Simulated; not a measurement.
Isolated molecules relaxed with PBE0-D4/def2-TZVP; ΔE leaves out vibrations. CCSD(T)/CBS adds triple-zeta CCSD(T) − MP2 to the extrapolated MP2 energy (def2 sets, frozen cores). Each species was taken in one conformer, which may not be the lowest.

Reaction (ligand exchange at the Si–C bond): `OC(F)([SiH3])CF` + `[SiH3][NH][AlH][Cl]` → `[SiH3][N]([SiH3])[AlH][Cl]` + `OC(F)CF`

```csv
level,ΔE (kJ/mol)
SCS-MP2/def2-QZVPP,-90.5
HF/CBS(def2),-95.5
```

Question: What does CCSD(T)/CBS give? (Estimate.)

Answer: The calculation gave: -85.6 kJ/mol. The listed levels differ from it by -4.9, -9.9 kJ/mol.

Largest T1 diagnostic among the species: 0.012.

The D4 term adds −5.7 kJ/mol with B3LYP and −3.1 kJ/mol with PBE0; it sums over pairs of atoms, weighted by their polarisabilities, and B3LYP, whose exchange is more repulsive, gets the larger term. From PBE to PBE0 (25 % exact exchange), in def2-TZVPP and without D4, ΔE moves by −8.5 kJ/mol.

B3LYP here is the variant with VWN-RPA as its local correlation; programs differ in this.

CCSD(T)/CBS has its own doubt, a few kJ/mol and more with outer-core shells, so smaller differences from it don't rank the levels.

Wall-clock times of runs on species here: CCSD(T)/def2-TZVPP single point (4 runs), 13 s to 6.1 min each. They ran on 2 to 4 threads of various AMD EPYC and Arm Neoverse processors, plus one NVIDIA H100 GPU for one of the runs. Shared hosts and GPUs; development build.
